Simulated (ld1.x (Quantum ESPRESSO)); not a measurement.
# PBE TM dataset for praseodymium, fully relativistic all-electron reference.

```json
{
 "Element": "praseodymium",
 "Generator": "ld1.x (Quantum ESPRESSO) 7.5",
 "Type": "norm-conserving Troullier–Martins (Kleinman–Bylander form)",
 "Functional": "PBE",
 "Relativity": "fully relativistic",
 "Frozen core": "[Xe]",
 "Valence charge": "5",
 "Reference configuration": "4f3 5d0 6s0 6p0 (charge +2)",
 "Partial waves": "6s (bound, empty): rc 3.20 bohr; 6p (bound, empty): rc 3.35 bohr; 5d (bound, empty): rc 2.50 bohr; 4f (bound): rc 0.80 bohr",
 "Local potential": "all-electron potential smoothed inside 3.20 bohr (lloc = -2)",
 "Core correction": "none"
}
```

Open shells are filled in proportion to 2j + 1 (rel_dist='average').

All-electron outer shells of the reference configuration (PBE, scalar-relativistic, ld1.x):

| shell | level (eV) | outermost node (bohr) | outermost maximum (bohr) |
| --- | --- | --- | --- |
| 5s | -51.77 | 0.74 | 1.35 |
| 5p | -34.14 | 0.79 | 1.53 |
| 4f | -13.84 | – | 0.69 |
| 5d | -13.50 | 0.90 | 2.14 |
| 6s | -13.19 | 1.79 | 3.40 |
| 6p | -9.52 | 2.10 | 4.10 |

**Question.** Is a potential produced?

**Answer.** No. ld1.x (Quantum ESPRESSO) 7.5 stopped with "run_pseudo: Errors in PS-KS equation": the pseudo-atom solver did not find the valence states with the expected number of nodes, which is the usual sign of a ghost state.

Timing: the run behind this lasted 0.72 s of wall time on one thread (processor not recorded).
